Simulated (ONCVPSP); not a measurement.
Building the ONCV potential for antimony (Sb) (PBE, scalar-relativistic).

Input for ONCVPSP 4.0.1:

```
# ATOM AND REFERENCE CONFIGURATION
# atsym  z   nc   nv     iexc    psfile
  Sb 51.00    8    3        4      upf
#
#   n    l    f
    1    0    2.00
    2    0    2.00
    2    1    6.00
    3    0    2.00
    3    1    6.00
    3    2   10.00
    4    0    2.00
    4    1    6.00
    4    2   10.00
    5    0    1.50
    5    1    3.50
#
# PSEUDOPOTENTIAL AND OPTIMIZATION
# lmax
    2
#
#   l,   rc,      ep,       ncon, nbas, qcut
    0    1.75    0.00    3    6    3.60
    1    2.25    0.00    4    9    3.20
    2    1.05    0.00    4    7   10.10
#
# LOCAL POTENTIAL
# lloc, lpopt,  rc(5),   dvloc0
    4    5    0.90    0.00
#
# VANDERBILT-KLEINMAN-BYLANDER PROJECTORs
# l, nproj, debl
    0    2    0.50
    1    1    1.30
    2    2    3.20
#
# MODEL CORE CHARGE
# icmod, fcfact, rcfact
    1    0.45    0.00
#
# LOG DERIVATIVE ANALYSIS
# epsh1, epsh2, depsh
   -3.00    5.00    0.02
#
# OUTPUT GRID
# rlmax, drl
    6.00    0.01
#
# TEST CONFIGURATIONS
# ncnf
    4
# nvcnf
#   n    l    f
    3
    4    2   10.00
    5    0    2.00
    5    1    3.00
#
    3
    4    2   10.00
    5    0    2.00
    5    1    2.00
#
    3
    4    2   10.00
    5    0    2.00
    5    1    1.00
#
    3
    4    2   10.00
    5    0    1.00
    5    1    4.00
#
```

Command:

```bash
oncvpsp.x < Sb.dat > Sb.out
```

The program printed (shortened: citation, most of the input echo, consistency checks and plot data are left out):

```
ONCVPSP  (Optimized Norm-Conservinng Vanderbilt PSeudopotential)
scalar-relativistic version 4.0.1

#   n    l    f        energy (Ha)
    1    0    2.00    -1.1137453E+03
    2    0    2.00    -1.6950191E+02
    2    1    6.00    -1.5216901E+02
    3    0    2.00    -3.3253590E+01
    3    1    6.00    -2.7604036E+01
    3    2   10.00    -1.8985204E+01
    4    0    2.00    -5.4968786E+00
    4    1    6.00    -3.7677725E+00
    4    2   10.00    -1.2574281E+00
    5    0    1.50    -4.8643357E-01
    5    1    3.50    -1.8826308E-01

Reference configufation results
  iterations    25
  all-electron total energy (Ha)   -6.48130275D+03

Begin loop to  construct optimized pseudo wave functions
and semi-local pseudopoentials for all angular momenta

   Wellstate for l =  0  n =  6
     eigenvalue =   0.0136
     asymptotic potential =   0.5136
     half-point radius = 14.7727

Calculating optimized projector #   1

 for l=   0

    Fraction of norm inside rc  0.288597
    Optimizing pswf for qcut=   3.60 a_B^-1,  ecut=   6.49 Ha
    Residual kinetic energy error=  1.49D-03 Ha
 ERROR pspot:  first pseudo wave function has node,          program will stop
 ERROR pspot: try changing psp parameters for this l
```

The run stopped because the optimised pseudo-wave of the first projector has a node, so the radial equation cannot be inverted for a potential.

The run took about 0.23 s on one core of a shared server CPU.
